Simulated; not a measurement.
Results of a calculation; reference values are marked as such.
Pu20+, configuration [Xe] 4f14 5d6 (the NIST ground configuration). Level of theory: scalar-relativistic Kohn-Sham, PBEsol, spin-polarised, spherical densities, finite nucleus; open shells are filled with parallel spins first (spin-orbit coupling, left out, can overturn this in heavy ions); Fermi nuclear charge, rms radius 5.8948 fm (a radial shooting solver on a logarithmic mesh with Libxc functionals).

Normalised radial functions P(r) = r R(r), r in bohr:

| r | 5d down |
|---|---|
| 0.001037 | 0.0000 |
| 0.001362 | 0.0001 |
| 0.001773 | 0.0002 |
| 0.002327 | 0.0003 |
| 0.00303 | 0.0006 |
| 0.003946 | 0.0012 |
| 0.005179 | 0.0025 |
| 0.006744 | 0.0050 |
| 0.008781 | 0.0098 |
| 0.01153 | 0.0194 |
| 0.01501 | 0.0368 |
| 0.01954 | 0.0678 |
| 0.02565 | 0.1223 |
| 0.0334 | 0.2054 |
| 0.04384 | 0.3249 |
| 0.05709 | 0.4577 |
| 0.07434 | 0.5572 |
| 0.09758 | 0.5305 |
| 0.1271 | 0.2848 |
| 0.1654 | -0.1755 |
| 0.2172 | -0.6618 |
| 0.2828 | -0.7787 |
| 0.3682 | -0.3072 |
| 0.4833 | 0.5864 |
| 0.6293 | 1.2644 |
| 0.826 | 1.2912 |
| 1.076 | 0.7960 |
| 1.401 | 0.2938 |
| 1.838 | 0.0548 |
| 2.394 | 0.0048 |

5d down: eigenvalue -492.10 eV, 2 radial nodes at r = 0.151, 0.407 bohr, <r> = 0.762 bohr, 90 % of the charge inside 1.08 bohr.

Cost: the run behind this took 0.26 s of wall time on one thread (processor not recorded).
